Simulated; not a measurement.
Geometry optimisation, RKS B3LYP-D4/def2-SVP.

Input file:

```yaml
crystal:
  periodic: [false, false, false]
  atoms:
    - { symbol: "N", position_ang: [-0.8625, 2.1347, 1.0843] }
    - { symbol: C, position_ang: [-1.1127, 0.9562, 0.3006] }
    - { symbol: Al, position_ang: [0.5691, -0.0613, 0.1649] }
    - { symbol: C, position_ang: [0.7354, -1.7718, -0.8407] }
    - { symbol: O, position_ang: [-0.0039, -2.79158, -0.31648] }
    - { symbol: H, position_ang: [-1.8024, 2.741, 1.0348] }
    - { symbol: H, position_ang: [-0.7413, 1.9144, 2.0777] }
    - { symbol: H, position_ang: [-1.8479, 0.3396, 0.7708] }
    - { symbol: H, position_ang: [-1.426, 1.233, -0.6882] }
    - { symbol: H, position_ang: [1.9218, 0.4946, 0.9116] }
    - { symbol: H, position_ang: [0.60448, -1.58874, -1.93568] }
    - { symbol: H, position_ang: [1.85107, -2.0452, -0.73731] }
    - { symbol: H, position_ang: [-0.87793, -2.58722, -0.61276] }
basis:
  gaussian: { orbitals: def2-SVP }
hamiltonian:
  xc: b3lyp
  dispersion: d4
relax:
  f_tol: 0.015
  max_steps: 40
```

Command:

```bash
$ dft run input.yaml --threads 2 --pin off --max-ram 3072MiB --backend cpu --events-out ev --progress --plain --runs-dir out
```

Q: Where does it end, and by what steps?

A: The run ended unconverged. After 39 steps the energy has fallen by 1.098 eV; H6 moved furthest, 1.88 Å. Joined: N1–Al3 (2.78 → 2.08 Å).

```json
{"step": "0", "energy less start (eV)": "0.0000", "largest force component (eV/Å)": "3.329", "accepted": "yes"}
{"step": "2", "energy less start (eV)": "-0.5916", "largest force component (eV/Å)": "0.549", "accepted": "yes"}
{"step": "4", "energy less start (eV)": "-0.6289", "largest force component (eV/Å)": "0.188", "accepted": "yes"}
{"step": "6", "energy less start (eV)": "-0.6582", "largest force component (eV/Å)": "0.159", "accepted": "yes"}
{"step": "8", "energy less start (eV)": "-0.7581", "largest force component (eV/Å)": "0.335", "accepted": "yes"}
{"step": "10", "energy less start (eV)": "-0.8608", "largest force component (eV/Å)": "0.854", "accepted": "yes"}
{"step": "12", "energy less start (eV)": "-0.9071", "largest force component (eV/Å)": "0.251", "accepted": "yes"}
{"step": "14", "energy less start (eV)": "-0.9221", "largest force component (eV/Å)": "0.212", "accepted": "yes"}
{"step": "16", "energy less start (eV)": "-0.9399", "largest force component (eV/Å)": "0.236", "accepted": "yes"}
{"step": "18", "energy less start (eV)": "-0.9575", "largest force component (eV/Å)": "0.483", "accepted": "yes"}
{"step": "20", "energy less start (eV)": "-1.0085", "largest force component (eV/Å)": "0.839", "accepted": "yes"}
{"step": "22", "energy less start (eV)": "-1.0586", "largest force component (eV/Å)": "0.750", "accepted": "yes"}
{"step": "24", "energy less start (eV)": "-1.0846", "largest force component (eV/Å)": "0.154", "accepted": "yes"}
{"step": "26", "energy less start (eV)": "-1.0931", "largest force component (eV/Å)": "0.074", "accepted": "yes"}
{"step": "28", "energy less start (eV)": "-1.0952", "largest force component (eV/Å)": "0.055", "accepted": "yes"}
{"step": "30", "energy less start (eV)": "-1.0959", "largest force component (eV/Å)": "0.017", "accepted": "yes"}
{"step": "32", "energy less start (eV)": "-1.0963", "largest force component (eV/Å)": "0.034", "accepted": "yes"}
{"step": "34", "energy less start (eV)": "-1.0964", "largest force component (eV/Å)": "0.020", "accepted": "yes"}
{"step": "36", "energy less start (eV)": "-1.0967", "largest force component (eV/Å)": "0.086", "accepted": "yes"}
{"step": "38", "energy less start (eV)": "-1.0979", "largest force component (eV/Å)": "0.134", "accepted": "yes"}
{"step": "39", "energy less start (eV)": "-1.0958", "largest force component (eV/Å)": "0.672", "accepted": "no"}
```

```xyz
13
Properties=species:S:1:pos:R:3
N -0.480 1.695 0.543
C -1.543 0.605 0.715
Al 0.214 -0.260 0.684
C 0.770 -1.122 -0.989
O 0.401 -2.327 -0.232
H -0.582 2.244 -0.310
H -0.430 2.343 1.329
H -2.135 0.773 1.625
H -2.211 0.590 -0.157
H 1.057 -0.379 2.017
H 0.102 -0.984 -1.859
H 1.810 -1.191 -1.351
H 0.034 -3.021 -0.801
```

Time of the run: 46 s on 2 threads of AMD EPYC 9R45 (Zen 5) (shared host), peak memory 0.27 GiB.
